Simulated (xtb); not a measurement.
F$_{4}$OW, charge -1, sextet, geometry from GFN2-xTB of the parent state (such geometries of metal compounds can be far from the true shape) (the sextet is a highly excited state, set on purpose: the anion is W(V), d¹, with a doublet ground state).

The xtb input:
```
$ xtb mol.xyz --gfn 2 --chrg -1 --uhf 5 --json

# file mol.xyz
6

W      0.06830354    -0.08411416     0.04394939
O      1.05674556    -1.30135662     0.67995486
F     -0.97134487    -0.69572284    -1.53092736
F      0.22087672     1.61990623     1.04804436
F      0.98756622     0.99128778    -1.34660359
F     -1.73803437    -0.06710439     0.86372059
```

**Question.** What total energy does xtb with GFN2-xTB give?

**Answer.** -25.4857 Eh

**Question.** Give the partial charges in atom order at the level GFN2-xTB.

**Answer.** W1 0.43, O2 -0.30, F3 -0.28, F4 -0.28, F5 -0.28, F6 -0.28
